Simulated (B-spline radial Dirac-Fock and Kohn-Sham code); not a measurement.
Electron momentum distribution of Am⁵⁺: Compton profiles

System: the Am⁵⁺ ion, configuration 1s2 2s2 2p6 3s2 3p6 3d10 4s2 4p6 4d10 4f14 5s2 5p6 5d10 5f4 6s2 6p6.

Method: the impulse approximation on Dirac-Fock densities. Computed with a B-spline atomic structure program. pz is in atomic units of momentum; subshell profiles are per electron, for a selection of subshells; open shells are spread over both j values by their weights.

```
  pz   J total   J 2p3/2   J 3d3/2   J 6s1/2   J 6p3/2
   0     9.008    0.0147    0.0234     0.489     0.370
0.15     8.977    0.0147    0.0234     0.476     0.370
0.21     8.946    0.0147    0.0234     0.463     0.370
0.31     8.869    0.0147    0.0234     0.434     0.367
0.46     8.689    0.0147    0.0234     0.376     0.358
0.67     8.298    0.0147    0.0234     0.281     0.326
0.98     7.503    0.0147    0.0234     0.155     0.241
 1.4     6.409    0.0147    0.0234    0.0651     0.113
 2.1     5.235    0.0147    0.0234    0.0461    0.0270
 3.1     4.002    0.0147    0.0233    0.0263    0.0211
 4.5     2.709    0.0147    0.0233   0.00605   0.00593
 6.6     1.924    0.0146    0.0232   0.00432   0.00230
 9.7     1.195    0.0144    0.0222  0.000779  0.000816
  14    0.6402    0.0137    0.0186  0.000538  0.000241
  21    0.2940    0.0115    0.0103  7.65e-05  9.85e-05
  30    0.1322   0.00768   0.00355  5.51e-05  1.75e-05
  44   0.04967   0.00326  0.000591  1.03e-05  1.35e-05
  65   0.01700  0.000780  5.33e-05  1.93e-06  3.81e-06
  95  0.005925  0.000120  3.63e-06  1.52e-06    < 1e-6
 140  0.001876  1.30e-05    < 1e-6    < 1e-6    < 1e-6
```

J(0) = 9.008. The 6p3/2 subshell gives the largest part, 16 %.

Mean momentum ⟨p⟩ by subshell (a.u.): 1s1/2 119, 2s1/2 42.1, 2p1/2 54.4, 2p3/2 42.9, 3s1/2 20.7, 3p1/2 24.7, 3p3/2 21.2, 3d3/2 25.5, 3d5/2 24.5, 4s1/2 11.1, 4p1/2 12.5, 4p3/2 11.1, 4d3/2 12.5, 4d5/2 12.1, 4f5/2 13.3, 4f7/2 13.1, 5s1/2 5.63, 5p1/2 6.07, 5p3/2 5.42, 5d3/2 5.54, 5d5/2 5.34, 5f5/2 4.50, 5f7/2 4.42, 6s1/2 2.54, 6p1/2 2.63, 6p3/2 2.31.
